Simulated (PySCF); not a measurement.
Species: Tc(SiMe3)(CO)5, C8H9O5SiTc (singlet state).
Bonds: Tc1–Si2, Tc1–C15, Tc1–C17, Tc1–C19, Tc1–C21, Tc1–C23, Si2–C3, Si2–C4, Si2–C5, C15–O16, C17–O18, C19–O20, C21–O22, C23–O24. Hydrogens: H6, H7, H8 on C3; H9, H10, H11 on C4; H12, H13, H14 on C5.

Computed, not measured: PBE0-D3(BJ)/def2-SVP geometry optimisation, gas phase, def2 core potentials past Kr in PySCF 2.14.0.

Question: What internal coordinates does the optimisation give?

Answer: 
| bond | length (Å) |
| --- | --- |
| Tc1–Si2 | 2.609 |
| Tc1–C15 | 1.965 |
| Tc1–C17 and 3 like bonds | 1.977 |
| Si2–C3, Si2–C4, Si2–C5 | 1.893 |
| C3–H6 and 8 like bonds | 1.102 |
| C15–O16 | 1.143 |
| C17–O18 and 3 like bonds | 1.141 |

Bonds in one row agree within 0.01 Å and their mean is given. A selection of angles:
| angle | degrees |
| --- | --- |
| Si2–Tc1–C15 | 177.9 |
| Si2–Tc1–C17 | 81.5 |
| Si2–Tc1–C19 | 86.6 |
| Si2–Tc1–C21 | 85.4 |
| Si2–Tc1–C23 | 84.1 |
| C15–Tc1–C17 | 96.4 |
| C17–Tc1–C19 | 168.1 |
| C17–Tc1–C21 | 89.9 |
| C21–Tc1–C23 | 169.4 |
| Tc1–Si2–C3 | 111.6 |
| Tc1–Si2–C4 | 112.5 |
| C3–Si2–C4 | 107.4 |
| C3–Si2–C5 | 106.4 |
| Tc1–C15–O16 | 179.8 |
| Tc1–C17–O18 | 177.3 |

All 3 C–Si bonds measure 1.892 to 1.893 Å. Si2 (silicon bonded to 3 C and Tc) is tetrahedral (angles from 106.4° to 112.5°). Tc1 (technetium bonded to 5 C and Si) is distorted octahedral (the three widest angles are 177.9°, 169.4° and 168.1°, the others run from 81.5° to 96.4°). All 5 C–O bonds measure 1.141 to 1.143 Å. Of the pairs four or more bonds apart, H12···C23 is among the closest relative to their van der Waals radii: 2.91 Å, 100 % of the sum of Bondi's values.

Point group: near Cs, missed by 0.23 Å at most; the miss may be what the optimiser left on a soft mode. No PBE0-D3(BJ)/def2-SVP frequencies stand behind this structure, so it isn't proved a minimum.

Time: 3.8 min wall, 8.8 min CPU; peak memory 2.4 GiB. Hardware: 2 threads, Intel Xeon 6975P-C (x86_64), shared host with 192 logical CPUs at a one-minute load of 70. This is the geometry optimisation.
